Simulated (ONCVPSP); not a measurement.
## Transferability test, ONCV potential for Co

| Item | Value |
| --- | --- |
| Element | cobalt (Co) |
| Generator | ONCVPSP 4.0.1 |
| Type | optimised norm-conserving Vanderbilt (ONCV) |
| Functional | LDA (Perdew-Wang 92) |
| Relativity | scalar-relativistic |
| Frozen core | [Ne] |
| Valence charge | 17 |
| Reference configuration | 3s2 3p6 3d7 4s1.75 4p0.25 |
| Partial waves | 3s+4s: rc 1.40 bohr, ncon 4, nbas 7, qcut 10.7 1/bohr, 2 projectors; 3p+4p: rc 1.25 bohr, ncon 4, nbas 8, qcut 9.9 1/bohr, 2 projectors; 3d: rc 1.10 bohr, ncon 4, nbas 8, qcut 16.1 1/bohr, 1 projector |
| Local potential | polynomial inside 0.80 bohr (lpopt 3, dvloc0 6 Ha) |
| Core correction | none |

Energies are relative to the spin-unpolarised reference configuration 3s2 3p6 3d7 4s1.75 4p0.25; without spin polarisation the order of configurations can differ from experiment. Not all tests gave a result: 1 of 4 tests not solved or not reliable.

```tsv
valence configuration	charge	ΔE all-electron (eV)	error AE − PS (meV)
3s2 3p6 3d7 4s2 4p0	0	-1.079	+0.1
3s2 3p6 3d7 4s1 4p0	+1	8.210	-0.3
3s2 3p6 3d8 4s0 4p0	+1	5.611	+4.2
```

The ONCVPSP run behind this took 3.7 s of wall time on one thread (processor not recorded).
